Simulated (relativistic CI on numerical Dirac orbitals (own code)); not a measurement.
# Energy levels of Th⁵⁺

Calculated at this level of theory: Dirac-Coulomb-Breit CI, orbitals from a KLI potential per configuration, a model potential for QED, valence Slater integrals scaled by 0.85, P86 correlation energy added to each configuration (own radial code, finite nucleus).

Configurations in the expansion (outside the closed core [Xe] 4f14 5d10): 6s²6p⁵, 6s²6p⁴6d, 6s6p⁶, 6s²6p⁴5f, 6s²6p⁴6f, 6s²6p⁴7s, 6s6p⁵6d, 6s²6p³5f6d, 6s²6p⁴7p, 6s6p⁵6f, 6s6p⁵5f, 6s²6p⁴7d. Double excitations out of closed p, d and f shells are left out; levels of such configurations are missing from the list, as are those of other unlisted configurations, and high levels can miss mixing partners.

The lowest level is 6s²6p⁵ ²P°3/2, with 99 % of that term; Hund's rules for 6s²6p⁵ give ²P° with J = 3/2, in agreement.

```tsv
No.	Configuration	Term	J	E (cm⁻¹)	%	Next component (%)	Landé g
1	6s²6p⁵	²P°	3/2	0	99	1 6s²6p⁴5f ²P°	1.334
2	6s²6p⁵	²P°	1/2	69876	97	2 6s²6p⁴5f ²P°	0.663
3	6p⁴(3P)5f	⁴F°	5/2	131924	50	33 ²F°	1.014
4	6p⁴(3P)5f	⁴F°	7/2	133397	60	16 ²F°	1.176
5	6p⁴(1D)5f	²D°	3/2	134667	41	32 ⁴F°	0.778
6	6p⁴(3P)5f	⁴F°	9/2	136701	52	28 ⁴G°	1.236
7	6p⁴(3P)5f	⁴D°	1/2	140324	69	29 ²P°	0.206
8	6p⁴(3P)5f	²G°	9/2	140829	55	29 ²H°	1.071
9	6p⁴(3P)5f	⁴G°	11/2	141283	70	30 ²H°	1.219
10	6p⁴(3P)5f	²D°	3/2	146969	34	34 ²P°	1.102
11	6p⁴(3P)5f	²F°	5/2	147757	46	31 ⁴D°	1.073
12	6p⁴(3P)5f	²F°	7/2	152326	51	29 ²G°	1.081
13	6p⁴(1S)5f	²F°	5/2	159325	42	29 ⁴G°	0.871
14	6p⁴(1S)5f	²F°	7/2	160410	52	21 ⁴D°	1.153
15	6p⁴(3P)6d	⁴D	3/2	174084	40	29 ²D	1.183
16	6p⁴(3P)6d	⁴D	5/2	175110	52	17 ²D	1.269
17	6p⁴(3P)6d	⁴P	1/2	176082	36	35 ²P	1.390
18	6p⁴(3P)6d	⁴D	7/2	178486	41	33 ⁴F	1.274
19	6p⁴(3P)6d	⁴F	9/2	183697	71	27 ²G	1.271
20	6p⁴(3P)6d	²F	7/2	183895	57	23 ²G	1.128
21	6p⁴(3P)6d	²P	1/2	183922	37	28 ²S	1.515
22	6p⁴(1S)6d	²D	3/2	191923	54	22 ⁴P	1.016
23	6p⁴(3P)5f	⁴F°	3/2	195764	67	24 ²D°	0.564
24	6p⁴(1S)6d	²D	5/2	202129	41	28 ⁴P	1.229
25	6p⁴(3P)5f	⁴F°	5/2	203099	34	19 ²F°	1.003
26	6p⁴(3P)5f	⁴G°	9/2	204328	44	37 ⁴F°	1.218
27	6p⁴(1S)6d	²D	3/2	206009	35	24 ²P	0.993
28	6p⁴(3P)5f	⁴G°	7/2	208140	53	27 ²F°	1.031
29	6p⁴(1D)5f	²H°	9/2	209617	63	27 ²G°	0.991
30	6p⁴(1S)6d	²D	5/2	211048	38	27 ⁴F	1.115
31	6p⁴(3P)5f	²D°	5/2	211959	62	23 ⁴D°	1.175
32	6p⁴(1D)5f	²P°	1/2	212130	68	31 ⁴D°	0.458
33	6p⁴(1D)5f	²P°	3/2	212628	56	31 ⁴D°	1.225
34	6p⁴(3P)5f	²G°	7/2	212860	48	39 ⁴D°	1.133
35	6p⁴(1D)5f	²H°	11/2	213538	70	30 ⁴G°	1.145
36	6p⁴(1D)5f	²F°	7/2	218865	68	16 ⁴F°	1.159
37	6p⁴(1D)5f	²D°	5/2	218902	54	21 ⁴G°	1.046
38	6p⁴(1D)5f	²G°	7/2	220557	63	34 ²F°	0.986
39	6p⁴(1D)5f	²G°	9/2	224336	83	10 ⁴G°	1.120
40	6s6p⁶	²S	1/2	224606	46	32 6s²6p⁴6d ⁴P	2.053
41	6p⁴(3P)7s	⁴P	5/2	226075	72	25 ²D	1.481
42	6p⁴(1D)5f	²F°	5/2	227305	91	4 ²D°	0.883
43	6p⁴(1D)5f	²D°	3/2	228722	88	9 ²P°	0.860
44	6p⁴(3P)7s	²P	3/2	231593	55	26 ²D	1.245
45	6p⁴(3P)6d	⁴D	1/2	238712	75	17 ²P	0.269
46	6p⁴(1S)7s	²S	1/2	243390	55	30 ⁴P	2.035
47	6p⁴(3P)6d	⁴D	3/2	244283	38	20 ⁴F	1.044
48	6p⁴(3P)6d	⁴F	7/2	250821	48	34 ⁴D	1.280
49	6p⁴(3P)6d	⁴F	5/2	251288	41	25 ²F	1.053
50	6p⁴(1D)6d	²G	7/2	253468	55	30 ²F	1.015
51	6p⁴(1D)6d	²P	3/2	256181	53	21 ⁴P	1.317
52	6p⁴(3P)6d	²F	5/2	258062	57	24 ⁴P	1.113
53	6p⁴(1D)6d	²G	9/2	259337	69	27 ⁴F	1.173
54	6p⁴(1D)6d	²D	5/2	263595	53	22 ⁴P	1.239
55	6p⁴(1D)6d	²F	7/2	268368	77	8 ⁴F	1.144
56	6p⁴(1D)6d	²P	3/2	271388	60	13 ⁴F	1.186
57	6p⁴(3P)6d	²D	5/2	273963	61	23 ²F	1.124
58	6p⁴(3P)7p	⁴P°	3/2	274297	38	25 ²P°	1.514
59	6p⁴(3P)7p	²D°	5/2	275535	34	29 ⁴D°	1.243
60	6p⁴(1D)6d	²P	1/2	280931	47	19 ²S	1.384
61	6p⁴(1S)7p	²P°	1/2	287441	74	13 ⁴P°	0.889
62	6p⁴(1D)6d	²D	3/2	287736	72	10 ⁴F	0.818
63	6p⁴(1S)5f	²F°	7/2	292140	49	16 ²G°	1.138
64	6p⁴(1S)5f	²F°	5/2	292461	52	20 ⁴G°	0.895
65	6p⁴(3P)7p	²D°	5/2	293040	45	42 ⁴P°	1.327
66	6p⁴(3P)7p	⁴D°	7/2	293361	72	27 ²F°	1.348
67	6p⁴(3P)7s	²P	1/2	296269	33	20 6s²6p⁴6d ²P	1.403
68	6p⁴(1D)7p	²P°	1/2	296455	41	38 ²S°	1.103
69	6p⁴(3P)7s	⁴P	3/2	297329	83	13 ²P	1.663
70	6p⁴(3P)7p	²P°	3/2	302255	48	25 ²D°	1.341
```

Energies count from the lowest computed level; ° marks odd parity. Percentages are summed over parent terms; the parents shown are those of the largest component, closed shells are left out there.

The mean weight of the leading LS term, summed over parents, in these 70 levels is 56 %, and that of the leading jj configuration (from the same eigenvectors) 83 %, so jj coupling describes them better and the LS labels are nominal.

At this charge configurations can still be misplaced by up to about 7 % of their energy. Levels and lines within the n = 5 or 6 shells can be off by up to 10 % or somewhat more, and those that change n by about 2 %, since core polarisation is missing. Levels that differ in their count of f electrons can be misplaced by several ten thousand cm⁻¹, since the correlation energy of f electrons is missing or only estimated; rates across such gaps can be off by orders of magnitude.

LS names give the leading component of a level, which can be under half, so a name can repeat, a term be missing and a line seem to break the LS rules.

Run time: the calculation behind this took 1.4 s of wall time on one thread of Arm Neoverse V2. The host was shared with other jobs.
